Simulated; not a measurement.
Values are calculated unless marked as measured or tabulated.
All-electron atom: Ce8+ in [Kr] 4d10 5s2 5p2 (the NIST ground configuration).

Level of theory: scalar-relativistic Kohn-Sham, LDA (Slater exchange, Perdew-Wang correlation), spin-polarised, spherical densities, point nucleus; open shells are filled with parallel spins first (spin-orbit coupling, left out, can overturn this in heavy ions) (a radial shooting solver on a logarithmic mesh with Libxc functionals).

Energy parts (hartree):
total: -8838.3001
kinetic: 9367.0702
electron-nucleus: -21208.0602
Hartree: 3201.4372
exchange-correlation: -198.7473

Orbitals (lengths in bohr, moments of r in powers of bohr; r(90%) holds 90 % of the orbital's charge):
1s up: occ. 1; eigenvalue (hartree) -1482.662; r(90%) 0.0443; <1/r> 63.29; <r^2> 0.0008220
1s down: occ. 1; eigenvalue (hartree) -1482.655; r(90%) 0.0443; <1/r> 63.29; <r^2> 0.0008220
2s up: occ. 1; eigenvalue (hartree) -240.9821; r(90%) 0.163; <1/r> 14.59; <r^2> 0.01308
2s down: occ. 1; eigenvalue (hartree) -240.9778; r(90%) 0.163; <1/r> 14.59; <r^2> 0.01308
2p up: occ. 3; eigenvalue (hartree) -216.3716; r(90%) 0.150; <1/r> 13.82; <r^2> 0.01042
2p down: occ. 3; eigenvalue (hartree) -216.3654; r(90%) 0.150; <1/r> 13.82; <r^2> 0.01042
3s up: occ. 1; eigenvalue (hartree) -55.19719; r(90%) 0.409; <1/r> 5.293; <r^2> 0.08891
3s down: occ. 1; eigenvalue (hartree) -55.19064; r(90%) 0.409; <1/r> 5.294; <r^2> 0.08890
3p up: occ. 3; eigenvalue (hartree) -47.36884; r(90%) 0.415; <1/r> 5.015; <r^2> 0.08886
3p down: occ. 3; eigenvalue (hartree) -47.36170; r(90%) 0.415; <1/r> 5.015; <r^2> 0.08886
3d up: occ. 5; eigenvalue (hartree) -36.21863; r(90%) 0.397; <1/r> 4.759; <r^2> 0.07584
3d down: occ. 5; eigenvalue (hartree) -36.21191; r(90%) 0.397; <1/r> 4.759; <r^2> 0.07583
4s up: occ. 1; eigenvalue (hartree) -14.41553; r(90%) 0.910; <1/r> 2.228; <r^2> 0.4533
4s down: occ. 1; eigenvalue (hartree) -14.40191; r(90%) 0.909; <1/r> 2.228; <r^2> 0.4528
4p up: occ. 3; eigenvalue (hartree) -11.83932; r(90%) 0.972; <1/r> 2.060; <r^2> 0.5090
4p down: occ. 3; eigenvalue (hartree) -11.82428; r(90%) 0.971; <1/r> 2.061; <r^2> 0.5079
4d up: occ. 5; eigenvalue (hartree) -8.12149; r(90%) 1.09; <1/r> 1.811; <r^2> 0.6159
4d down: occ. 5; eigenvalue (hartree) -8.10189; r(90%) 1.09; <1/r> 1.815; <r^2> 0.6123
5s up: occ. 1; eigenvalue (hartree) -5.08722; r(90%) 1.93; <1/r> 0.9784; <r^2> 2.093
5s down: occ. 1; eigenvalue (hartree) -5.00316; r(90%) 1.93; <1/r> 0.9824; <r^2> 2.087
5p up: occ. 2; eigenvalue (hartree) -4.30414; r(90%) 2.11; <1/r> 0.8883; <r^2> 2.497
5p down: occ. 0; eigenvalue (hartree) -4.21717; r(90%) 2.12; <1/r> 0.8890; <r^2> 2.504

The highest occupied level is 5p up at -117.12 eV. Spin moment in Bohr magnetons: 2. Summed over all electrons, <r^2> = 20.83 bohr^2, which gives a Langevin (diamagnetic) susceptibility term of -16.5 x 10^-6 cm^3/mol.

Cost: the run behind this needed 0.17 s of wall time on one thread (processor not recorded).
